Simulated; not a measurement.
Born–Oppenheimer molecular dynamics of ClF2H5Sn (9 atoms, charge 0, multiplicity 1). It starts at the highest image of a converged band, a first-order saddle point between two minima.

Theory: RKS revPBE-D4/def2-SVP.

```yaml
ensemble: NVE (velocity Verlet)
time_step: 0.5 fs
steps_asked: 200
starting_velocities_drawn_for: 100 K
seed: 9802
```

Frames 2.5 fs apart, positions in Å, forces in eV/Å.

Velocities at 5 fs (Å/ps):

```
Sn 0.40 0.30 -0.31
Cl 0.04 -0.93 0.74
H 10.42 -1.64 7.64
H 2.98 6.15 -1.86
H -2.75 2.09 9.28
H -5.21 6.17 2.82
F -1.52 0.35 0.77
H -5.95 2.29 -5.23
F -1.02 -1.31 -0.90
```

```xyz
9
Properties=species:S:1:pos:R:3:forces:R:3 time_fs=5 energy_less_start_eV=0.056 T=39
Sn -1.102 -0.808 -0.066 -0.53 0.35 0.51
Cl 1.589 -0.918 0.674 -0.07 -0.05 -0.02
H -0.585 -2.271 -0.768 -0.05 -0.21 -0.20
H -1.398 -0.701 1.663 0.04 -0.04 -0.43
H -2.549 -0.155 -0.906 0.52 -0.26 0.21
H 0.656 1.541 -0.336 0.34 -0.23 0.06
F -0.284 1.098 -0.733 -0.17 0.22 -0.13
H 1.820 0.631 0.424 0.13 0.03 0.04
F 1.747 1.712 0.143 -0.21 0.20 -0.05
9
Properties=species:S:1:pos:R:3:forces:R:3 time_fs=7.5 energy_less_start_eV=0.051 T=44
Sn -1.101 -0.807 -0.066 -0.30 0.14 0.43
Cl 1.589 -0.920 0.676 -0.06 -0.01 -0.03
H -0.561 -2.280 -0.755 -0.14 -0.08 -0.17
H -1.390 -0.687 1.647 0.01 -0.05 -0.23
H -2.541 -0.157 -0.878 0.36 -0.21 0.07
H 0.653 1.549 -0.328 0.26 -0.28 0.00
F -0.288 1.099 -0.732 -0.11 0.27 -0.10
H 1.809 0.636 0.413 0.18 -0.13 0.11
F 1.744 1.709 0.141 -0.21 0.34 -0.07
9
Properties=species:S:1:pos:R:3:forces:R:3 time_fs=10 energy_less_start_eV=0.045 T=51
Sn -1.100 -0.806 -0.067 0.16 -0.20 0.22
Cl 1.589 -0.922 0.678 -0.01 0.05 -0.04
H -0.546 -2.294 -0.752 -0.22 0.11 -0.09
H -1.381 -0.676 1.618 -0.03 -0.04 0.15
H -2.513 -0.172 -0.846 -0.03 -0.05 -0.20
H 0.665 1.541 -0.320 0.11 -0.23 -0.09
F -0.292 1.101 -0.730 -0.04 0.23 -0.05
H 1.810 0.634 0.409 0.20 -0.24 0.16
F 1.740 1.707 0.139 -0.14 0.38 -0.06
9
Properties=species:S:1:pos:R:3:forces:R:3 time_fs=12.5 energy_less_start_eV=0.055 T=40
Sn -1.099 -0.805 -0.067 0.56 -0.41 0.07
Cl 1.588 -0.925 0.679 0.07 0.10 -0.04
H -0.543 -2.302 -0.754 -0.24 0.20 -0.03
H -1.374 -0.667 1.597 -0.06 -0.04 0.44
H -2.486 -0.190 -0.826 -0.44 0.12 -0.44
H 0.684 1.519 -0.316 0.02 -0.09 -0.12
F -0.297 1.104 -0.729 -0.03 0.09 -0.03
H 1.822 0.618 0.413 0.15 -0.21 0.15
F 1.736 1.706 0.136 -0.04 0.23 -0.01
9
Properties=species:S:1:pos:R:3:forces:R:3 time_fs=15 energy_less_start_eV=0.043 T=53
Sn -1.098 -0.805 -0.067 0.48 -0.26 0.10
Cl 1.588 -0.927 0.681 0.16 0.12 -0.02
H -0.554 -2.299 -0.758 -0.18 0.15 -0.04
H -1.370 -0.660 1.601 -0.04 -0.04 0.38
H -2.485 -0.201 -0.830 -0.49 0.13 -0.44
H 0.704 1.492 -0.320 0.01 0.07 -0.08
F -0.302 1.107 -0.728 -0.06 -0.11 -0.03
H 1.843 0.590 0.426 0.04 -0.05 0.09
F 1.732 1.706 0.133 0.08 0.00 0.05
9
Properties=species:S:1:pos:R:3:forces:R:3 time_fs=17.5 energy_less_start_eV=0.021 T=77
Sn -1.097 -0.804 -0.068 -0.07 0.21 0.22
Cl 1.589 -0.929 0.683 0.25 0.09 0.00
H -0.576 -2.287 -0.764 -0.06 -0.02 -0.09
H -1.368 -0.656 1.626 0.01 -0.07 0.02
H -2.510 -0.206 -0.860 -0.13 -0.03 -0.18
H 0.726 1.470 -0.328 0.04 0.21 -0.01
F -0.306 1.110 -0.727 -0.11 -0.30 -0.04
H 1.867 0.559 0.444 -0.09 0.08 0.01
F 1.728 1.707 0.131 0.18 -0.17 0.08
9
Properties=species:S:1:pos:R:3:forces:R:3 time_fs=20 energy_less_start_eV=0.034 T=63
Sn -1.096 -0.804 -0.068 -0.64 0.66 0.26
Cl 1.589 -0.930 0.684 0.32 0.05 0.03
H -0.602 -2.276 -0.776 0.05 -0.17 -0.14
H -1.366 -0.656 1.652 0.04 -0.08 -0.31
H -2.543 -0.212 -0.900 0.27 -0.18 0.12
H 0.749 1.459 -0.337 0.00 0.26 0.05
F -0.312 1.112 -0.726 -0.13 -0.45 -0.04
H 1.885 0.532 0.463 -0.20 0.12 -0.05
F 1.725 1.706 0.128 0.28 -0.21 0.09
9
Properties=species:S:1:pos:R:3:forces:R:3 time_fs=22.5 energy_less_start_eV=0.051 T=44
Sn -1.095 -0.803 -0.068 -0.90 0.82 0.11
Cl 1.591 -0.932 0.686 0.36 0.02 0.05
H -0.625 -2.275 -0.796 0.11 -0.17 -0.11
H -1.361 -0.661 1.661 0.05 -0.08 -0.41
H -2.561 -0.228 -0.934 0.46 -0.24 0.29
H 0.772 1.464 -0.343 -0.12 0.23 0.06
F -0.317 1.112 -0.725 -0.12 -0.54 -0.02
H 1.892 0.512 0.478 -0.25 0.09 -0.08
F 1.723 1.705 0.126 0.40 -0.13 0.11
9
Properties=species:S:1:pos:R:3:forces:R:3 time_fs=25 energy_less_start_eV=0.039 T=58
Sn -1.094 -0.801 -0.068 -0.81 0.64 -0.22
Cl 1.593 -0.934 0.688 0.37 -0.02 0.07
H -0.641 -2.283 -0.822 0.12 -0.02 0.01
H -1.354 -0.670 1.647 0.02 -0.06 -0.23
H -2.553 -0.258 -0.952 0.38 -0.17 0.29
H 0.788 1.482 -0.346 -0.23 0.12 0.04
F -0.323 1.111 -0.724 -0.11 -0.56 0.00
H 1.884 0.498 0.489 -0.23 0.04 -0.10
F 1.722 1.704 0.124 0.49 0.02 0.13
9
Properties=species:S:1:pos:R:3:forces:R:3 time_fs=27.5 energy_less_start_eV=0.022 T=76
Sn -1.094 -0.800 -0.068 -0.46 0.25 -0.56
Cl 1.595 -0.936 0.689 0.35 -0.09 0.09
H -0.650 -2.292 -0.847 0.11 0.16 0.14
H -1.345 -0.683 1.619 -0.02 -0.02 0.13
H -2.522 -0.298 -0.953 0.05 0.00 0.12
H 0.791 1.507 -0.346 -0.21 0.01 0.06
F -0.330 1.107 -0.724 -0.08 -0.50 0.02
H 1.863 0.486 0.495 -0.16 0.04 -0.10
F 1.722 1.702 0.123 0.42 0.14 0.10
9
Properties=species:S:1:pos:R:3:forces:R:3 time_fs=30 energy_less_start_eV=0.032 T=64
Sn -1.094 -0.798 -0.068 -0.03 -0.11 -0.67
Cl 1.598 -0.937 0.691 0.30 -0.17 0.10
H -0.653 -2.293 -0.864 0.12 0.23 0.20
H -1.338 -0.697 1.599 -0.06 0.01 0.43
H -2.490 -0.338 -0.946 -0.39 0.19 -0.13
H 0.782 1.534 -0.343 -0.05 -0.07 0.11
F -0.336 1.103 -0.723 -0.04 -0.38 0.03
H 1.832 0.477 0.494 -0.04 0.09 -0.10
F 1.724 1.701 0.122 0.18 0.20 0.01
9
Properties=species:S:1:pos:R:3:forces:R:3 time_fs=32.5 energy_less_start_eV=0.039 T=57
Sn -1.094 -0.796 -0.069 0.10 -0.23 -0.48
Cl 1.602 -0.940 0.694 0.25 -0.19 0.10
H -0.647 -2.280 -0.870 0.16 0.16 0.18
H -1.334 -0.710 1.603 -0.06 0.03 0.37
H -2.480 -0.367 -0.947 -0.59 0.29 -0.23
H 0.770 1.556 -0.333 0.11 -0.13 0.13
F -0.343 1.097 -0.722 0.02 -0.26 0.06
H 1.799 0.474 0.488 0.09 0.10 -0.07
F 1.726 1.701 0.121 -0.09 0.24 -0.07
```

Of the whole run (100 fs, mean temperature of the second half 241 K): The conserved energy stayed within 0.031 meV per atom of its start (net change 0.019 meV per atom), so the integration is sound. The kinetic energy rose, since the run started high on the potential surface and went downhill. It ends in pieces (ClH + FH + FH3Sn), so much of that is their flight and rotation, not heat. A run of 0.1 ps of so small a system gives no equilibrium averages. The orbitals stay closed-shell, which can raise the energy where a bond breaks towards radicals; this wasn't checked here.

Time of the run: 5.4 min on 2 threads of Arm Neoverse V1 (shared host), peak memory 0.13 GiB.
